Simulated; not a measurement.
Pulling on the Ga1–H2 bond in GaH5O (SMILES O.[GaH3]) (multiplicity 1 held, fragments rigid). Energies count from the point at 1.574 Å.
Geometry at that point (charge 0, multiplicity 1):
| atom | x (Å) | y (Å) | z (Å) |
|---|---|---|---|
| Ga | -0.4504 | 0.2318 | -0.0715 |
| H | -0.6544 | 0.7089 | 1.4149 |
| H | 0.1412 | 1.2627 | -1.1159 |
| H | -1.2240 | -1.0251 | -0.6195 |
| O | 1.4673 | -0.8353 | 0.3011 |
| H | 2.1412 | -0.2330 | 0.6400 |
| H | 1.8183 | -1.2161 | -0.5134 |

R- and RO- levels are restricted; in cc, def2 and unpolarised 6-31G sets they are followed outwards from rest. Active spaces are followed from a long bond inwards. Levels need not reach the same state.

Cores are frozen in the correlated methods. Filled d and f shells under p-block atoms count as core.

The values were computed with Gaussian orbitals. Each number belongs to the level named beside it.

### Question
What is the computed energy at R = 5.038 Å (SC-NEVPT2 on CASSCF(2,2)/cc-pVTZ)?

### Answer
3.57 eV

### Question
What is the computed energy at R = 5.038 Å (FIC-MRCISD+Q on CASSCF(2,2)/cc-pVTZ)?

### Answer
3.73 eV

### Question
Predict the energy at R = 5.038 Å from R-wB97X-V/cc-pVTZ.

### Answer
6.01 eV

Doubts at one or more of the structures used: a restricted determinant that unrestricted orbitals would lower (R-wB97X-V/cc-pVTZ).
